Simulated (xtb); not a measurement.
xtb input:

```bash
xtb mol.xyz --gfn 2 --sp --chrg -1 --uhf 0
```
mol.xyz:
```
4

C     -1.30140524    -1.18480293     0.04320733
I      0.21068024     0.19180387    -0.00699469
H     -1.68009966    -1.49242257     1.00329335
H     -1.67752164    -1.56436514    -0.89181858
```

Which total energy does the run end on?

-7.05852 Eh (GFN2-xTB).

This state (charge -1, singlet) is run at the relaxed geometry of the species with charge 0 and multiplicity 2.
